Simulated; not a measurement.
A set of 12 reactions (hydrogenolysis), with CCSD(T)/CBS values in kJ/mol:

| reaction | ΔE |
| --- | --- |
| `[AlH2][O][SiH2][SiH3]` + H₂ → `[AlH2][O][SiH3]` + SiH₄ | -25.9 |
| `FC([SiH3])([SiH3])Cl` + H₂ → `FC([SiH3])Cl` + SiH₄ | -34.2 |
| `[CH3][SnH2][Zn][F]` + H₂ → `[F][ZnH]` + `[CH3][SnH3]` | 58.5 |
| `CCC(F)Cl` + H₂ → `CCCF` + HCl | -66.2 |
| `FC(F)C(F)(C(F)F)C(F)(F)F` + H₂ → `FC(F)C(F)(C(F)F)C(F)F` + H–F | -59.7 |
| `F[SiH](F)N[SiH2]Cl` + H₂ → `F[SiH2]N[SiH2]Cl` + H–F | 134.8 |
| `[CH3][GeH2][CH2]O` + H₂ → `O[CH2][GeH3]` + CH₄ | -37.5 |
| `N/C(F)=[CH]/[GeH3]` + H₂ → `F/C=[CH]/[GeH3]` + NH₃ | -49.5 |
| `O/[C]([GaH2])=C/[SiH3]` + H₂ → `O/C=C/[SiH3]` + `[GaH3]` | -29.5 |
| `CSC(C)(F)F` + H₂ → `CSC(C)F` + H–F | -70.8 |
| `CN(C)N[Si](C)(C)C` + H₂ → `C[SiH](C)C` + `CN(C)N` | 40.1 |
| `CCB(C)S` + H₂ → `CBCC` + H₂S | 77.4 |

Gas-phase electronic energies from the program, PBE0-D4/def2-TZVP geometries. CCSD(T)/CBS adds triple-zeta CCSD(T) − MP2 to the extrapolated MP2 energy (def2 sets, frozen cores). This one scheme is used for every species. Double bonds are as drawn, so ΔE can hold a change between cis and trans. Functionals use def2-TZVPP. B3LYP here is the variant with VWN-RPA as its local correlation; programs differ in this. def2 core potentials past Kr. For Ga, Ge, Sn outer-core shells are correlated without core-valence functions, which leaves a few kJ/mol of doubt a bond. Scalar relativity is left out up to krypton. Each species was taken in one conformer, which may not be the lowest.

Give the mean, mean absolute and largest difference (level minus CCSD(T)/CBS, kJ/mol) for: r2SCAN-D4, ωB97M-V, B2PLYP, B3LYP, HF/def2-TZVPP, MP2/def2-TZVPP, SCS-MP2/def2-TZVPP, CCSD/def2-TZVPP, CCSD(T)/def2-TZVPP, HF/def2-QZVPP, MP2/def2-QZVPP, SCS-MP2/def2-QZVPP, MP2/CBS(def2), CCSD/CBS(def2). (Estimate.)

The program gave:
```json
{"level": "r2SCAN-D4", "mean": "6.4", "mean absolute": "8.8", "largest": "22.5"}
{"level": "ωB97M-V", "mean": "0.6", "mean absolute": "6.6", "largest": "14.8"}
{"level": "B2PLYP", "mean": "-4.4", "mean absolute": "7.3", "largest": "-13.4"}
{"level": "B3LYP", "mean": "-8.2", "mean absolute": "10.9", "largest": "-21.3"}
{"level": "HF/def2-TZVPP", "mean": "-21.3", "mean absolute": "22.8", "largest": "-47.8"}
{"level": "MP2/def2-TZVPP", "mean": "2.0", "mean absolute": "4.2", "largest": "8.3"}
{"level": "SCS-MP2/def2-TZVPP", "mean": "-3.2", "mean absolute": "4.5", "largest": "-14.0"}
{"level": "CCSD/def2-TZVPP", "mean": "-7.1", "mean absolute": "7.6", "largest": "-19.6"}
{"level": "CCSD(T)/def2-TZVPP", "mean": "-2.2", "mean absolute": "4.2", "largest": "-16.6"}
{"level": "HF/def2-QZVPP", "mean": "-21.4", "mean absolute": "23.1", "largest": "-48.2"}
{"level": "MP2/def2-QZVPP", "mean": "3.2", "mean absolute": "4.6", "largest": "8.6"}
{"level": "SCS-MP2/def2-QZVPP", "mean": "-2.2", "mean absolute": "2.9", "largest": "-9.5"}
{"level": "MP2/CBS(def2)", "mean": "4.2", "mean absolute": "5.9", "largest": "9.7"}
{"level": "CCSD/CBS(def2)", "mean": "-4.9", "mean absolute": "4.9", "largest": "-8.1"}
```

The largest T1 diagnostic in the set is 0.018, for `[F][ZnH]` (customary mark 0.02).

CCSD(T)/CBS is a level of theory with its own doubt, and the functionals carry their triple-zeta basis error, so these figures describe this set and don't rank the functionals.

Wall-clock times of runs on species here (2 to 24 atoms): PBE0-D4/def2-TZVPP single point (34 runs), 0.05 to 4.7 s each on 2 to 4 threads, plus one NVIDIA H100 GPU for 3 of the runs; B97M-V/def2-TZVPP single point (30 runs), 0.15 to 15 s each on 2 to 4 threads, plus one NVIDIA H100 GPU for 3 of the runs; wB97M-V/def2-TZVPP single point (34 runs), 0.15 to 19 s each on 2 to 4 threads, plus one NVIDIA H100 GPU for 3 of the runs; MP2/def2-QZVPP single point (23 runs), 4.2 to 40 s each on 2 to 4 threads, plus one NVIDIA H100 GPU for 3 of the runs; PBE0-D4/def2-TZVP relaxation (34 runs), 0.15 to 82 s each on 2 to 4 threads, plus one NVIDIA H100 GPU for 4 of the runs; PBE0-D4/def2-TZVP vibrational analysis (29 runs), 0.15 s to 5.2 min each on 2 to 4 threads, plus one NVIDIA H100 GPU for 2 of the runs. They ran on various AMD EPYC, Arm Neoverse and Intel Xeon processors (where recorded). Some hosts and some GPUs were shared, and the program was a development build.
